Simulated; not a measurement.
Reactions of C$_{8}$H$_{18}$O, SMILES `CCC(C)OC(C)(C)C`.

Program: an electronic-structure code. Geometries: PBE0-D4/def2-TZVP. ΔE: electronic, gas phase. CCSD(T)/CBS is the MP2 limit (def2-TZVPP, def2-QZVPP) plus CCSD(T) − MP2 in def2-TZVPP, frozen cores. This one scheme is used for every species. Functionals use def2-TZVPP. For Ga outer-core shells are correlated without core-valence functions, which leaves a few kJ/mol of doubt a bond. Scalar relativity is left out up to krypton. One conformer a species, not always the lowest.

| reaction | CCSD(T)/CBS(def2) (kJ/mol) |
| --- | --- |
| `CCC(C)OC(C)(C)C` + `C[SiH2]O` → `CC[SiH2]O` + `CC(C)OC(C)(C)C` | 13 |
| `CCC(C)OC(C)(C)C` + `C=CNCC` → `C=CN(CC)C(C)(C)C` + `CCC(C)O` | -3 |
| `CCC(C)OC(C)(C)C` + H₂ → `CCCC` + tert-butanol | -86 |
| `CCC(C)OC(C)(C)C` + `C=C(N)O` → `C=C(O)NC` + `CC(C)OC(C)(C)C` | ? |
| `CCC(C)OC(C)(C)C` + H₂S → `CCC(C)S` + tert-butanol | ? |
| `CCC(C)OC(C)(C)C` + `[OH][Ga]([F])[Cl]` → `CC(C)(C)[O][Ga]([F])[Cl]` + `CCC(C)O` | -3 |

(1) Fill in the missing values. (An estimate is asked.)

Largest T1 diagnostic: 0.014, for `[OH][Ga]([F])[Cl]`.

Results:

(1) The calculation gave: `CCC(C)OC(C)(C)C` + `C=C(N)O` → `C=C(O)NC` + `CC(C)OC(C)(C)C`: +24.7 kJ/mol; `CCC(C)OC(C)(C)C` + H₂S → `CCC(C)S` + tert-butanol: -25.7 kJ/mol.

Wall-clock times of runs on species here: PBE0-D4/def2-TZVP vibrational analysis (10 runs), 0.15 s to 4.3 min each. They ran on 2 to 4 threads of various Arm Neoverse and Intel Xeon processors (where recorded). Some shared hosts; development build.
